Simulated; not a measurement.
## Nudged elastic band run: ClFGeH4

input.yaml

```yaml
crystal:
  periodic: [false, false, false]
  atoms:
    - { symbol: Ge, position_ang: [0.252965, 0.0, -0.082037] }
    - { symbol: Cl, position_ang: [0.20781, 0.0, 2.131605] }
    - { symbol: H, position_ang: [1.747657, 0.0, -0.4408] }
    - { symbol: H, position_ang: [-0.446969, 1.283228, -0.538788] }
    - { symbol: H, position_ang: [-0.446969, -1.283228, -0.538788] }
    - { symbol: F, position_ang: [-2.631472, 0.0, 1.107254] }
    - { symbol: H, position_ang: [-1.965523, 0.0, 1.764752] }
basis:
  gaussian: { orbitals: def2-SVP }
hamiltonian:
  xc: b3lyp
  dispersion: d4
neb:
  order_check: false
  images: 7
  f_tol: 0.03
  max_iterations: 60
  final_atoms:
    - { symbol: Ge, position_ang: [-0.31356424, -4.0e-08, -0.54052943] }
    - { symbol: Cl, position_ang: [-0.22886947, 5.8e-07, 3.37586984] }
    - { symbol: H, position_ang: [0.97501921, -7.0e-08, 0.29117863] }
    - { symbol: H, position_ang: [-0.50429596, 1.28048704, -1.36684233] }
    - { symbol: H, position_ang: [-0.50429687, -1.28048696, -1.36684264] }
    - { symbol: F, position_ang: [-1.64407956, -2.0e-07, 0.63433543] }
    - { symbol: H, position_ang: [-1.06241411, -3.5e-07, 2.37602849] }
  initial_path:
    images:
      - { positions_ang: [[0.252965, 0.0, -0.082037], [0.20781, 0.0, 2.131605], [1.747657, 0.0, -0.4408], [-0.446969, 1.283228, -0.538788], [-0.446969, -1.283228, -0.538788], [-2.631472, 0.0, 1.107254], [-1.965523, 0.0, 1.764752]] }
      - { positions_ang: [[0.19366519, 0.0, -0.05759872], [0.13862695, 0.0, 2.24478385], [1.68413827, 0.0, -0.44361003], [-0.50943367, 1.278621, -0.53515572], [-0.50943367, -1.278621, -0.53515572], [-2.44430051, 0.0, 0.97488032], [-1.83576355, 0.0, 1.75505402]] }
      - { positions_ang: [[0.13436538, 0.0, -0.03316044], [0.06944389, 0.0, 2.3579627], [1.62061954, 0.0, -0.44642007], [-0.57189835, 1.274014, -0.53152344], [-0.57189835, -1.274014, -0.53152344], [-2.25712902, 0.0, 0.84250665], [-1.7060041, 0.0, 1.74535604]] }
      - { positions_ang: [[0.07506557, 0.0, -0.00872216], [0.00026084, 0.0, 2.47114155], [1.55710082, 0.0, -0.4492301], [-0.63436302, 1.269407, -0.52789116], [-0.63436302, -1.269407, -0.52789116], [-2.06995753, 0.0, 0.71013297], [-1.57624465, 0.0, 1.73565805]] }
      - { positions_ang: [[0.01576576, 0.0, 0.01571612], [-0.06892221, 0.0, 2.5843204], [1.49358209, 0.0, -0.45204013], [-0.69682769, 1.2648, -0.52425888], [-0.69682769, -1.2648, -0.52425888], [-1.88278604, 0.0, 0.57775929], [-1.44648521, 0.0, 1.72596007]] }
      - { positions_ang: [[-0.06656674, -1.0e-08, -0.12334526], [-0.10890903, 1.5e-07, 2.78220776], [1.36394137, -2.0e-08, -0.26623544], [-0.64869476, 1.26872176, -0.73490474], [-0.64869499, -1.26872174, -0.73490482], [-1.82310942, -5.0e-08, 0.59190333], [-1.35046743, -9.0e-08, 1.88847718]] }
      - { positions_ang: [[-0.14889924, -2.0e-08, -0.26240665], [-0.14889584, 2.9e-07, 2.98009512], [1.23430065, -4.0e-08, -0.08043075], [-0.60056183, 1.27264352, -0.9455506], [-0.60056228, -1.27264348, -0.94555076], [-1.7634328, -1.0e-07, 0.60604736], [-1.25444966, -1.7e-07, 2.05099428]] }
      - { positions_ang: [[-0.23123174, -3.0e-08, -0.40146804], [-0.18888265, 4.4e-07, 3.17798248], [1.10465993, -5.0e-08, 0.10537394], [-0.5524289, 1.27656528, -1.15619647], [-0.55242958, -1.27656522, -1.1561967], [-1.70375618, -1.5e-07, 0.6201914], [-1.15843189, -2.6e-07, 2.21351139]] }
      - { positions_ang: [[-0.31356424, -4.0e-08, -0.54052943], [-0.22886947, 5.8e-07, 3.37586984], [0.97501921, -7.0e-08, 0.29117863], [-0.50429596, 1.28048704, -1.36684233], [-0.50429687, -1.28048696, -1.36684264], [-1.64407956, -2.0e-07, 0.63433543], [-1.06241411, -3.5e-07, 2.37602849]] }
```

Launched with:

```bash
$ dft run input.yaml --threads 2 --pin off --max-ram 3072MiB --backend cpu --events-out ev --progress --plain --runs-dir out
```

Output, in part (warnings, iteration lines, the closing report on the highest movable image, with atoms numbered from 0):

```
NEB end point (image 0): max|allowed force component| = 1.395e-2 eV/Å (the criterion of neb.relax_end_points is 1.000e-2)
NEB end point (image 8): max|allowed force component| = 4.157e-3 eV/Å (the criterion of neb.relax_end_points is 1.000e-2)
NEB iter   1: max|band force component| = 3.998e0 eV/Å  barrier→ = 2.2243 eV  barrier← = 2.1382 eV  Δτ_max = 0.2000 Å  (240 SCF iters)
NEB iter   2: max|band force component| = 2.775e0 eV/Å  barrier→ = 1.4955 eV  barrier← = 1.4094 eV  Δτ_max = 0.2000 Å  (207 SCF iters)
NEB iter   3: max|band force component| = 1.210e0 eV/Å  barrier→ = 1.1495 eV  barrier← = 1.0634 eV  Δτ_max = 0.1675 Å  (198 SCF iters)
NEB iter   4: max|band force component| = 4.460e-1 eV/Å  barrier→ = 1.1718 eV  barrier← = 1.0857 eV  CI = image 4  Δτ_max = 0.0484 Å  (194 SCF iters)
NEB iter   5: max|band force component| = 3.076e-1 eV/Å  barrier→ = 1.1566 eV  barrier← = 1.0705 eV  CI = image 4  Δτ_max = 0.0252 Å  (185 SCF iters)
NEB iter   6: max|band force component| = 1.275e-1 eV/Å  barrier→ = 1.1561 eV  barrier← = 1.0700 eV  CI = image 4  Δτ_max = 0.0122 Å  (175 SCF iters)
NEB iter   7: max|band force component| = 3.801e-2 eV/Å  barrier→ = 1.1560 eV  barrier← = 1.0699 eV  CI = image 4  Δτ_max = 0.0067 Å  (157 SCF iters)
NEB iter   8: max|band force component| = 8.442e-3 eV/Å  barrier→ = 1.1560 eV  barrier← = 1.0699 eV  CI = image 4  Δτ_max = 0.0000 Å  (338 SCF iters)
Total energy: -71811.35095929 eV, -2639.0184722722 hartree
Atom 0 at    -0.187790     0.000000    -0.171685 Å, force    -0.003188     0.000000    -0.000488 eV/Å
Atom 1 at     0.049535     0.000000     2.542733 Å, force    -0.001002    -0.000000    -0.001970 eV/Å
Atom 2 at     1.337373    -0.000000     0.026542 Å, force     0.000016     0.000000     0.001523 eV/Å
Atom 3 at    -0.616737     1.306374    -0.853362 Å, force    -0.000082    -0.000743     0.001478 eV/Å
Atom 4 at    -0.616737    -1.306374    -0.853362 Å, force    -0.000082     0.000743     0.001478 eV/Å
Atom 5 at    -1.914008     0.000000     0.865114 Å, force     0.002881    -0.000000    -0.000714 eV/Å
Atom 6 at    -1.334138    -0.000000     1.847218 Å, force     0.001456     0.000000    -0.001307 eV/Å
Dipole moment:     0.058675     0.000000    -0.515733 e Å
```

The forces met the threshold. A vibrational analysis at the climbing image gives 2 clearly imaginary modes (505i, 150i cm⁻¹): a point of higher order. A lower path may pass nearby, or the ends, which weren't checked, may share the extra mode. The orbitals stay closed-shell, which can raise the energy where a bond breaks towards radicals; this wasn't checked here.

Final band (atoms are numbered from 1 in the order of the input):

```json
{"image": "0", "path coordinate (Å)": "0.00", "energy (eV)": "0.00", "Ge1–Cl2 (Å)": "2.21", "F6–H7 (Å)": "0.94", "Ge1–F6 (Å)": "3.12"}
{"image": "1", "path coordinate (Å)": "0.37", "energy (eV)": "0.08", "Ge1–Cl2 (Å)": "2.24", "F6–H7 (Å)": "0.94", "Ge1–F6 (Å)": "2.78"}
{"image": "2", "path coordinate (Å)": "0.74", "energy (eV)": "0.38", "Ge1–Cl2 (Å)": "2.31", "F6–H7 (Å)": "0.96", "Ge1–F6 (Å)": "2.48"}
{"image": "3", "path coordinate (Å)": "1.10", "energy (eV)": "0.85", "Ge1–Cl2 (Å)": "2.49", "F6–H7 (Å)": "1.00", "Ge1–F6 (Å)": "2.22"}
{"image": "4", "path coordinate (Å)": "1.47", "energy (eV)": "1.16", "Ge1–Cl2 (Å)": "2.72", "F6–H7 (Å)": "1.14", "Ge1–F6 (Å)": "2.01"}
{"image": "5", "path coordinate (Å)": "1.85", "energy (eV)": "0.82", "Ge1–Cl2 (Å)": "2.98", "F6–H7 (Å)": "1.40", "Ge1–F6 (Å)": "1.86"}
{"image": "6", "path coordinate (Å)": "2.24", "energy (eV)": "0.39", "Ge1–Cl2 (Å)": "3.28", "F6–H7 (Å)": "1.57", "Ge1–F6 (Å)": "1.80"}
{"image": "7", "path coordinate (Å)": "2.62", "energy (eV)": "0.14", "Ge1–Cl2 (Å)": "3.58", "F6–H7 (Å)": "1.71", "Ge1–F6 (Å)": "1.78"}
{"image": "8", "path coordinate (Å)": "3.00", "energy (eV)": "0.09", "Ge1–Cl2 (Å)": "3.92", "F6–H7 (Å)": "1.84", "Ge1–F6 (Å)": "1.77"}
```

The run took 120 s on 2 threads of Arm Neoverse V1, with other jobs on the host, peak memory 0.18 GiB.
